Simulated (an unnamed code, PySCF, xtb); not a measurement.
Approach curve of the dimer C3H6O ··· H2Se (SMILES CC(C)=O and [SeH2]). Monomers: optimised at B3LYP-D3(BJ) (def2-TZVP), held rigid. Orientation: a random orientation, not optimised. The monomers approach along the line of their centres of mass (distance R); nothing else relaxes.

Geometry at R = 5.40 Å (first 10 atoms: monomer A):
```
13

C     -1.2833     0.0221    -0.1718
C     -0.0076    -0.2114     0.6069
C      1.2869     0.0787    -0.1199
O     -0.0219    -0.6077     1.7489
H     -1.3427     1.0654    -0.4922
H     -2.1463    -0.2234     0.4423
H     -1.2889    -0.5878    -1.0787
H      2.1343    -0.1246     0.5304
H      1.3113     1.1224    -0.4434
H      1.3581    -0.5336    -1.0225
Se    -1.8099    -0.9171     5.5639
H     -1.1159    -0.9030     4.2676
H     -2.4612    -2.1948     5.2387
```

RKS-B3LYP/6-31G* = restricted B3LYP/6-31G*, spherical d, no counterpoise correction in PySCF 2.14.0; RKS-LDA (SVWN5)/6-31G* = PySCF 2.14.0 with restricted LDA (SVWN5)/6-31G*, spherical d, no counterpoise correction; GFN1-xTB (xtb); CCSD(T)/aug-cc-pVDZ = CCSD(T) on RHF/aug-cc-pVDZ, cores with 3d frozen, counterpoise-corrected run with the unnamed code.

Interaction energies in kcal/mol; the last columns give the difference from CCSD(T):

| R / Å | RKS-B3LYP/6-31G* | RKS-LDA (SVWN5)/6-31G* | GFN1-xTB | CCSD(T)/aug-cc-pVDZ | RKS-B3LYP/6-31G* − CCSD(T)/aug-cc-pVDZ | RKS-LDA (SVWN5)/6-31G* − CCSD(T)/aug-cc-pVDZ | GFN1-xTB − CCSD(T)/aug-cc-pVDZ |
|---|---|---|---|---|---|---|---|
| 4.83 | -2.69 | -5.32 | -1.18 | -2.08 | -0.60 | -3.24 | 0.91 |
| 5.05 | -2.54 | -4.32 | -1.39 | -2.20 | -0.34 | -2.12 | 0.81 |
| 5.26 | -2.20 | -3.39 | -1.23 | -2.01 | -0.18 | -1.38 | 0.79 |
| 5.40 | -1.94 | -2.85 | -1.06 | -1.83 | -0.10 | -1.01 | 0.77 |
| 5.52 | -1.72 | -2.44 | -0.92 | -1.67 | -0.04 | -0.76 | 0.75 |
| 5.82 | -1.24 | -1.63 | -0.63 | -1.30 | 0.07 | -0.33 | 0.67 |
| 6.14 | -0.87 | -1.08 | -0.44 | -0.99 | 0.12 | -0.10 | 0.55 |
| 6.31 | -0.73 | -0.89 | -0.37 | -0.86 | 0.12 | -0.03 | 0.49 |
| 6.82 | -0.49 | -0.56 | -0.24 | -0.57 | 0.08 | 0.02 | 0.33 |
| 7.63 | -0.30 | -0.34 | -0.13 | -0.33 | 0.03 | -0.01 | 0.19 |
| 8.67 | -0.18 | -0.20 | -0.07 | -0.18 | 0.00 | -0.02 | 0.11 |
| 9.94 | -0.11 | -0.12 | -0.04 | -0.10 | -0.01 | -0.02 | 0.06 |

RKS-B3LYP/6-31G* is furthest from CCSD(T)/aug-cc-pVDZ at 4.83 (-0.60 kcal/mol, below); its mean absolute difference over the points is 0.14 kcal/mol.

RKS-LDA (SVWN5)/6-31G* is furthest from CCSD(T)/aug-cc-pVDZ at 4.83 (-3.24 kcal/mol, below); its mean absolute difference over the points is 0.75 kcal/mol.

GFN1-xTB is furthest from CCSD(T)/aug-cc-pVDZ at 4.83 (0.91 kcal/mol, above); its mean absolute difference over the points is 0.54 kcal/mol.
